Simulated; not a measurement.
Computed with an electronic-structure code on PBE0-D4/def2-TZVP structures; ΔE is electronic, products minus reactants. CCSD(T)/CBS is the MP2 limit (def2-TZVPP, def2-QZVPP) plus CCSD(T) − MP2 in def2-TZVPP, frozen cores. This one scheme is used for every species, atoms too. Functionals use def2-TZVPP. B3LYP here is the variant with VWN-RPA as its local correlation; programs differ in this. Open shells (•) are unrestricted, without spin–orbit coupling. Spin–orbit coupling would lower the free atoms: a little for C, O, Si; clearly for Br. Bonds to Br are less sure, by a few kJ/mol each and by 10 to 20 or more in all where they break to atoms, as the def2 sets lack core-valence functions. Scalar relativity is left out up to krypton. One conformer a species, not always the lowest.

`CO[Si](C)(O)Br` → Br• + 2 C• + 7 H• + 2 O• + Si•  (atomization)

CCSD(T)/CBS gives +5048.5 kJ/mol.

Question: Another level gave +3689.3 kJ/mol. Which?
A. B2PLYP/def2-TZVPP
B. r2SCAN/def2-TZVPP
C. HF/def2-TZVPP
D. B3LYP-D4/def2-TZVPP

Answer: C. HF/def2-TZVPP 3689.3, B3LYP-D4 5008.4, r2SCAN 5035.8, B2PLYP 4965.9 kJ/mol.

Largest T1 diagnostic among the species: 0.012.

From PBE to PBE0 (25 % exact exchange), in def2-TZVPP and without D4, ΔE moves by −76.5 kJ/mol: exact exchange takes away binding that semilocal exchange gives to molecules. The D4 term adds +52.3 kJ/mol with B3LYP and +27.8 kJ/mol with PBE0; it sums over pairs of atoms, weighted by their polarisabilities, and B3LYP, whose exchange is more repulsive, gets the larger term. In def2-TZVPP, CCSD(T) changes the Hartree–Fock value by +1216.7 kJ/mol (the triples alone add +71.0 kJ/mol) and MP2 changes it by +1319.1 kJ/mol; breaking electron pairs costs correlation energy, which Hartree–Fock lacks.

For atomizations the MP2-based limit and the directly extrapolated one differ by several kJ/mol either way, and by 10 to 25 for some Ge, Se and Sn compounds, so smaller differences from it don't rank the levels.

Wall times of runs on species here (13 atoms): PBE0-D4/def2-TZVPP single point, 5.5 s; B3LYP-D4/def2-TZVPP single point, 7 s; MP2/def2-QZVPP single point, 9.5 s; CCSD(T)/def2-TZVPP single point, 11 s; PBE0-D4/def2-TZVP relaxation, 51 s. They ran on one NVIDIA H100 GPU, with 2 threads of AMD EPYC 7R13. The hosts and some GPUs were shared, so the times are rough. The program was a development build.
